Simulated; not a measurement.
Values are calculated unless marked as measured or tabulated.
Species: At III. Configuration: [Hg] 6p3 (the NIST ground configuration).

Level of theory: Dirac Kohn-Sham, PW91, spin-unpolarised, spherical densities, finite nucleus; open shells fill j = l - 1/2 first; Fermi nuclear charge, rms radius 5.5391 fm (a radial shooting solver on a logarithmic mesh with Libxc functionals).

Energy parts (hartree):
total: -22920.6022
kinetic: 27022.3784
electron-nucleus: -58228.6497
Hartree: 8702.7384
exchange-correlation: -417.0693

Orbitals (lengths in bohr, moments of r in powers of bohr; r(max) is where P^2 peaks; r(90%) holds 90 % of the orbital's charge):
orbital  occ.  eigenvalue (hartree)  r(90%)    r(max)       <r^4>
1s1/2       2             -3516.794  0.0281  0.009301   2.957e-07
2s1/2       2             -637.5658   0.100   0.05456  0.00004169
2p1/2       2             -613.5147  0.0872   0.03964  0.00002433
2p3/2       4             -517.9539  0.0995   0.04771  0.00004101
3s1/2       2             -156.0447   0.244    0.1536    0.001496
3p1/2       2             -145.0683   0.235    0.1428    0.001286
3p3/2       4             -123.5270   0.259    0.1590    0.001885
3d3/2       4             -105.5230   0.233    0.1231    0.001222
3d5/2       6             -100.9926   0.239    0.1275    0.001368
4s1/2       2             -37.25820   0.521    0.3440     0.03197
4p1/2       2             -32.42681   0.527    0.3409     0.03331
4p3/2       4             -27.04647   0.577    0.3733     0.04774
4d3/2       4             -19.18237   0.595    0.3632     0.05336
4d5/2       6             -18.17895   0.611    0.3728     0.05924
4f5/2       6              -7.93123   0.653    0.3254     0.07882
4f7/2       8              -7.69248   0.662    0.3298     0.08327
5s1/2       2              -7.49763    1.12    0.7371      0.6929
5p1/2       2              -5.76871    1.20    0.7674      0.8959
5p3/2       4              -4.67143    1.32    0.8419       1.330
5d3/2       4              -2.20724    1.63    0.9496       3.077
5d5/2       6              -2.06267    1.69    0.9775       3.521
6s1/2       2              -1.34629    2.71     1.697       23.55
6p1/2       2              -0.93516    3.18     1.921       44.07
6p3/2       1              -0.79807    3.54     2.143       67.83

The highest occupied level is 6p3/2 at -21.717 eV. The density falls to 0.001 e/bohr^3 at r = 3.97 bohr. Summed over all electrons, <r^2> = 53.45 bohr^2, which gives a Langevin (diamagnetic) susceptibility term of -42.3 x 10^-6 cm^3/mol. The electron density at the nucleus is 3.504e+06 e/bohr^3.

Run time: the run behind this took 0.2 s on one thread (processor not recorded).
